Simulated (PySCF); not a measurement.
[Bi(CH3)3]2+: from a saddle point downhill

PySCF 2.14.0, RKS B3LYP, Bi def2-SVP with ECP60, C def2-SVP, H def2-SVP; non-relativistic Hamiltonian with scalar-relativistic core potentials where named; density fitting; no spin-orbit coupling. Relaxed within the symmetry of its start, the geometry (C3v) is

```xyz
13

Bi    0.0000    0.0000    0.0061
C     2.2774    0.0000   -0.0234
H     2.5253    0.0000   -1.1020
H     2.5885    0.9279    0.4804
H     2.5885   -0.9279    0.4804
C    -1.1387    1.9723   -0.0234
H    -1.2626    2.1869   -1.1020
H    -2.0978    1.7778    0.4804
H    -0.4907    2.7057    0.4804
C    -1.1387   -1.9723   -0.0234
H    -1.2626   -2.1869   -1.1020
H    -0.4907   -2.7056    0.4804
H    -2.0978   -1.7778    0.4804
```

and its lowest harmonic modes are -40, -18, -18, 105, 110, 110 cm⁻¹ (negative: unstable). It was moved along the lowest mode and relaxed again, within the group C3 that the move left.

(1) Where does it end, and how much lower?

(2) How do the contacts change?

(3) Is the end a minimum?

State: singlet.

Answers

(1) In C3, 0.000 eV lower, after 3 steps:
```xyz
13

Bi    0.0000    0.0000    0.0014
C     2.2785    0.0019   -0.0263
H     2.5297   -0.2464   -1.0743
H     2.5933    1.0139    0.2669
H     2.5817   -0.7964    0.6707
C    -1.1409    1.9723   -0.0263
H    -1.0515    2.3140   -1.0743
H    -2.1747    1.7389    0.2669
H    -0.6011    2.6340    0.6707
C    -1.1376   -1.9742   -0.0263
H    -1.4783   -2.0676   -1.0743
H    -0.4186   -2.7529    0.2669
H    -1.9805   -1.8376    0.6707
```

(2) 
| contact | saddle (Å) | end (Å) |
| --- | --- | --- |
| Bi1–C2 (CH3) | 2.278 | 2.279 |
| Bi1–C6 (CH3) | 2.278 | 2.279 |
| Bi1–C10 (CH3) | 2.278 | 2.279 |


(3) Probably not: 1 of the modes stay unstable (below −25 cm⁻¹), though so soft as to be near the noise; lowest modes -27, -20, -20, 105, 110, 110 cm⁻¹.

Run times: 4 timed runs behind this (inputs of 13 atoms) took 15 s to 1.7 min of wall time each, on 2 threads of Arm Neoverse V2. The hosts were shared with other jobs, which can slow a run.
